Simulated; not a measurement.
Reaction (formal exchange of groups at the Si–O bond): `CO[SiH](O)[SiH2]O` + CH₄ → `C[SiH](O)[SiH2]O` + CH₃OH

Program: an electronic-structure code. Geometries: PBE0-D4/def2-TZVP. ΔE: electronic, gas phase. CCSD(T)/CBS is the MP2 limit (def2-TZVPP, def2-QZVPP) plus CCSD(T) − MP2 in def2-TZVPP, frozen cores. This one scheme is used for every species. Functionals use def2-TZVPP. B3LYP here is the variant with VWN-RPA as its local correlation; programs differ in this. Each species was taken in one conformer, which may not be the lowest.

(1) Is it downhill or uphill in electronic energy at CCSD(T)/CBS, and by how much? (An estimate is asked.)

(2) What do these levels give: PBE-D4, B3LYP-D4, ωB97M-V, PBE, CCSD/def2-TZVPP, CCSD(T)/def2-TZVPP? (An estimate is asked.)

Largest T1 diagnostic among the species: 0.012.

## Answers

(1) The calculation gave: Uphill: ΔE = +1.11 eV.

(2) The calculation gave: PBE-D4 1.00, B3LYP-D4 1.16, ωB97M-V 1.10, PBE 0.99, CCSD/def2-TZVPP 1.13, CCSD(T)/def2-TZVPP 1.12 eV.

In def2-TZVPP, CCSD(T) changes the Hartree–Fock value by −0.14 eV (the triples alone add −0.01 eV) and MP2 changes it by −0.12 eV.

Wall-clock times of runs on species here: CCSD(T)/def2-QZVPP single point (2 runs), 4.8 to 87 s each. They ran on 2 threads (processor not recorded). Development build of the program.
